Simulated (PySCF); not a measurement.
NMR data simulated for an unnamed compound:

¹H NMR (300 MHz, computed): δ 6.08 (m, 1H), 5.79 (m, 1H), 5.53 (m, 1H), 3.17 (m, 1H), 2.78 (m, 1H), 1.83 (s, 1H), 1.77 (m, 1H), 1.45 (d, 3H).

¹³C{¹H} NMR (computed): δ 140.8 (CH), 119.6 (CH2), 91.3 (C), 77.4 (CH), 26.0 (CH), 23.8 (C), 15.8 (CH3).

Theoretical values (PySCF 2.14): geometry: GFN2-xTB, shielding tensors at PBE0/pcSseg-1 (GIAO). One averaged value for each set of equivalent atoms, in vacuum, non-relativistic, one computed conformer.

Shifts are taken against calculated references (same method and geometry level): TMS for ¹H, ¹³C.

**Question.** Which of these does the molecule contain: a vinyl group CH=CH2, a non-aromatic C=C double bond, a C≡C triple bond, an ester, an aldehyde, a heteroaromatic ring?

**Answer.** 
- A vinyl group CH=CH2: yes (δC 119.6, 140.8; δH 5.53 (m), 6.08 (m), 5.79 (m)).
- A non-aromatic C=C double bond: yes.
- A C≡C triple bond: yes (δC 77.4, 91.3; δH 1.83 (s)).
- An ester: no.
- An aldehyde: no.
- A heteroaromatic ring: no.

The data belong to `C#C[C@@]1(C=C)[SiH2][C@@H]1C`, C7H10Si; they needn't prove each group on their own.

Carbon signals by region: 2 in the sp2 and nitrile region (100–160 ppm), 2 at 50–100 ppm, 3 below 50 ppm.

Shifts are as computed. Against solution values, carbons near 30 ppm lie about +3 ppm off and those near 130 ppm about +5 ppm. Of 1211 compounds with measured shifts, 218 miss one by over three times the rms of a fit or turn the order of signals round; such compounds aren't used in these exercises. No couplings were computed; multiplicities are counted from neighbouring protons, with m where these are inequivalent, close in shift, in a saturated or five-membered ring or joined by F or P, and br s for small geminal =CH2 splittings.

The PBE0/pcSseg-1 NMR shielding run behind this (18 atoms in its input) took 57 s of wall time on one thread of Arm Neoverse N1, with a peak memory of 0.86 GiB. The host was shared, so the time is rough.
